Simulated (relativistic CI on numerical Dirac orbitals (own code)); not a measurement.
# Forbidden lines of Mt30+

These numbers are calculated, not measured: Dirac-Coulomb-Breit CI, orbitals from a KLI potential per configuration, a model potential for QED, unscaled Slater integrals (own radial code, finite nucleus).

Configuration list (outside the closed core [Kr] 4d10 4f14): 5s²5p⁶5d¹⁰5f, 5s²5p⁶5d¹⁰6s, 5s²5p⁶5d¹⁰6p, 5s²5p⁶5d¹⁰5g, 5s²5p⁶5d⁹5f², 5s²5p⁶5d¹⁰6d, 5s²5p⁶5d⁹5f6s, 5s²5p⁶5d⁹5f5g, 5s²5p⁵5d¹⁰5f², 5s²5p⁶5d¹⁰7s, 5s²5p⁶5d¹⁰6f, 5s²5p⁶5d⁹5f6p, 5s²5p⁶5d¹⁰7p, 5s²5p⁵5d¹⁰5f5g, 5s²5p⁶5d¹⁰6g, 5s5p⁶5d¹⁰5f², 5s²5p⁶5d¹⁰7d, 5s²5p⁵5d¹⁰5f6s, 5s²5p⁶5d¹⁰8s, 5s²5p⁶5d¹⁰8p. Double excitations out of closed p, d and f shells are left out; levels of such configurations are missing from the list, as are those of other unlisted configurations, and high levels can miss mixing partners.

| λ vac (nm) | Lower | Upper | Type | A (s⁻¹) | log gf |
| --- | --- | --- | --- | --- | --- |
| 5.9056 | 5s²5p⁶5d¹⁰5f ²F°5/2 [1] | 5s²5p⁶5d⁹5f6s ²G°7/2 [74] | E2 | 3.71e+07 | -3.81 |
| 5.9194 | 5s²5p⁶5d¹⁰5f ²F°5/2 [1] | 5s²5p⁶5d⁹5f6s ²F°5/2 [70] | E2 | 3.40e+07 | -3.97 |
| 5.9264 | 5s²5p⁶5d¹⁰5f ²F°5/2 [1] | 5s²5p⁶5d⁹5f6s ⁴G°9/2 [68] | E2 | 1.15e+07 | -4.22 |
| 5.9587 | 5s²5p⁶5d¹⁰5f ²F°5/2 [1] | 5s²5p⁶5d⁹5f6s ⁴F°7/2 [66] | E2 | 1.36e+05 | -6.24 |
| 5.9820 | 5s²5p⁶5d¹⁰5f ²F°5/2 [1] | 5s²5p⁶5d⁹5f6s ²D°3/2 [65] | E2 | 3.18e+07 | -4.17 |
| 6.0038 | 5s²5p⁶5d¹⁰5f ²F°5/2 [1] | 5s²5p⁶5d⁹5f6s ²H°9/2 [64] | E2 | 2.70e+07 | -3.84 |
| 6.0177 | 5s²5p⁶5d¹⁰5f ²F°5/2 [1] | 5s²5p⁶5d⁹5f6s ⁴D°5/2 [62] | E2 | 1.51e+06 | -5.31 |
| 6.0333 | 5s²5p⁶5d¹⁰5f ²F°7/2 [2] | 5s²5p⁶5d⁹5f6s ²D°5/2 [79] | E2 | 1.13e+07 | -4.43 |
| 6.0733 | 5s²5p⁶5d¹⁰5f ²F°5/2 [1] | 5s²5p⁶5d⁹5f6s ²P°1/2 [55] | E2 | 3.59e+07 | -4.40 |
| 6.1219 | 5s²5p⁶5d¹⁰5f ²F°5/2 [1] | 5s²5p⁶5d⁹5f6s ⁴P°3/2 [48] | E2 | 3.74e+06 | -5.08 |
| 6.1271 | 5s²5p⁶5d¹⁰5f ²F°5/2 [1] | 5s²5p⁶5d⁹5f² ²H11/2 [47] | E3 | 7.01e+02 | -8.32 |
| 6.1286 | 5s²5p⁶5d¹⁰5f ²F°7/2 [2] | 5s²5p⁶5d⁹5f² ²I13/2 [72] | E3 | 8.41e+02 | -8.18 |
| 6.1332 | 5s²5p⁶5d¹⁰5f ²F°7/2 [2] | 5s²5p⁶5d⁹5f6s ²F°5/2 [70] | E2 | 1.54e+06 | -5.28 |
| 6.1753 | 5s²5p⁶5d¹⁰5f ²F°7/2 [2] | 5s²5p⁶5d⁹5f6s ⁴F°7/2 [66] | E2 | 5.60e+04 | -6.59 |
| 6.1958 | 5s²5p⁶5d¹⁰5f ²F°5/2 [1] | 5s²5p⁶5d⁹5f6s ⁴P°1/2 [39] | E2 | 3.70e+06 | -5.37 |
| 6.2388 | 5s²5p⁶5d¹⁰5f ²F°7/2 [2] | 5s²5p⁶5d⁹5f6s ⁴D°5/2 [62] | E2 | 1.64e+05 | -6.24 |
| 6.2391 | 5s²5p⁶5d¹⁰5f ²F°7/2 [2] | 5s²5p⁶5d⁹5f6s ⁴H°11/2 [61] | E2 | 2.60e+05 | -5.74 |
| 6.2483 | 5s²5p⁶5d¹⁰5f ²F°7/2 [2] | 5s²5p⁶5d⁹5f² ²H11/2 [60] | M2 | 2.83e+04 | -6.70 |
| 6.3376 | 5s²5p⁶5d¹⁰5f ²F°7/2 [2] | 5s²5p⁶5d⁹5f² ²H11/2 [50] | M2 | 2.39e+04 | -6.76 |
| 6.3508 | 5s²5p⁶5d¹⁰5f ²F°7/2 [2] | 5s²5p⁶5d⁹5f6s ⁴P°3/2 [48] | E2 | 7.56e+05 | -5.74 |
| 6.3564 | 5s²5p⁶5d¹⁰5f ²F°7/2 [2] | 5s²5p⁶5d⁹5f² ²H11/2 [47] | M2 | 1.78e+04 | -6.89 |
| 6.4674 | 5s²5p⁶5d¹⁰5f ²F°7/2 [2] | 5s²5p⁶5d⁹5f² ⁴H11/2 [37] | M2 | 3.03e+03 | -7.64 |
| 6.6493 | 5s²5p⁶5d¹⁰5f ²F°7/2 [2] | 5s²5p⁶5d⁹5f² ⁴H11/2 [22] | M2 | 1.48e+03 | -7.93 |
| 116.99 | 5s²5p⁶5d⁹5f² ⁴H11/2 [37] | 5s²5p⁶5d⁹5f² ²I13/2 [72] | M1 | 3.49e+03 | -5.00 |
| 136.88 | 5s²5p⁶5d⁹5f² ²K13/2 [9] | 5s²5p⁶5d⁹5f² ⁴I13/2 [30] | M1 | 1.45e+03 | -5.24 |
| 167.48 | 5s²5p⁶5d⁹5f² ⁴K15/2 [20] | 5s²5p⁶5d⁹5f² ⁴K17/2 [41] | M1 | 2.67e+03 | -4.69 |
| 169.81 | 5s²5p⁶5d¹⁰5f ²F°5/2 [1] | 5s²5p⁶5d¹⁰5f ²F°7/2 [2] | M1 | 2.35e+03 | -5.09 |
| 174.36 | 5s²5p⁶5d⁹5f² ⁴I11/2 [12] | 5s²5p⁶5d⁹5f² ⁴I13/2 [30] | M1 | 2.42e+03 | -4.81 |
| 189.92 | 5s²5p⁶5d⁹5f² ⁴H9/2 [18] | 5s²5p⁶5d⁹5f² ⁴H11/2 [37] | M1 | 2.67e+03 | -4.76 |
| 226.62 | 5s²5p⁶5d⁹5f² ²K13/2 [9] | 5s²5p⁶5d⁹5f² ⁴K15/2 [20] | M1 | 2.01e+03 | -4.61 |

Terms are leading LS components. Brackets give the number of a level in order of energy, since labels repeat. The list gives strong lines, with weight on those to low levels, among the lowest 400 of 814 levels, so that lines to higher ones, which can be the strongest, are missing. Levels whose partners in the same complex of configurations lie outside the list can be far off, and so can their lines. Rates are taken at the computed energies, electric ones in the length gauge.

At this charge transitions that keep the count of f electrons are usually good to a few per cent. Terms inside the open d or f shell come out 10 to 20 % too wide with unscaled integrals. Levels that differ in their count of f electrons can be misplaced by several ten thousand cm⁻¹, since the correlation energy of f electrons is missing or only estimated; rates across such gaps can be off by orders of magnitude.

LS names give the leading component of a level, which can be under half, so a name can repeat, a term be missing and a line seem to break the LS rules.

Cost: the calculation behind this took 1.6 s of wall time on one thread of AMD EPYC 9R45 (Zen 5). The host was shared, so the time is rough.
